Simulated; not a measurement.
Co+, configuration [Ar] 3d8. All-electron calculation, non-relativistic Kohn-Sham, LDA (Slater exchange, Perdew-Wang correlation), spin-polarised, spherical densities, point nucleus; open shells are filled with parallel spins first. Program: a radial shooting solver on a logarithmic mesh with Libxc functionals.

Unscreened Slater integrals over Kohn-Sham orbitals (hartree). They are taken over the spin-up orbitals. Empty in this configuration: 4s.

integral      value
F0(3d,3d)   0.85147
F2(3d,3d)   0.37838
F4(3d,3d)   0.23258
F0(3d,3p)   0.95557
F2(3d,3p)   0.43824
G1(3d,3p)   0.54262
G3(3d,3p)   0.32544
F0(3d,3s)   0.97422
G2(3d,3s)   0.40696
F0(3d,4s)   0.41627
G2(3d,4s)  0.057056
F0(3p,3p)    1.0938
F2(3p,3p)   0.54418
F0(3p,3s)    1.1175
G1(3p,3s)   0.73810
F0(3p,4s)   0.42894
G1(3p,4s)  0.023963
F0(3s,3s)    1.1433
F0(3s,4s)   0.43042
G0(3s,4s)  0.017168
F0(4s,4s)   0.33137

Derived for the open shells (J is the average intra-shell exchange parameter used in DFT+U). 3d: Racah B = F2/49 - 5 F4/441 = 0.005085 hartree, C = 35 F4/441 = 0.01846 hartree, C/B = 3.63, F4/F2 = 0.615, J = (F2 + F4)/14 = 0.04364 hartree.

The calculation behind this took 0.16 s of wall time on one thread of Intel Xeon Platinum 8488C. The host was shared, so the time is rough.
